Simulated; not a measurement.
The input:
Input:
```yaml
crystal:
  periodic: [false, false, false]
  atoms:
    - {symbol: O, position_ang: [-0.00000000, -0.00000000, -0.10875384]}
    - {symbol: H, position_ang: [0.00000000, 0.00000000, 0.87003075]}
basis:
  gaussian:
    orbitals: pcseg-1.json
total_charge: -1
magnetization: {spin_polarized: false}
correlation: {method: ccsd, diis_vectors: 2}
```
The basis file holds pcseg-1 in the JSON format of the Basis Set Exchange.

Give the coupled-cluster correlation energy (without the perturbative part) at the level CCSD/pcseg-1.

-0.2051 Eh

Give the number of basis functions at the level CCSD/pcseg-1.

19

What is the computed T1 diagnostic (CCSD/pcseg-1)?

0.005

Predict the MP2 correlation energy from CCSD/pcseg-1.

-0.1999 Eh

Give the total energy at the level CCSD/pcseg-1.

-75.534113 Ha

A gas-phase anion may not be bound at this level; its values then depend on the basis.
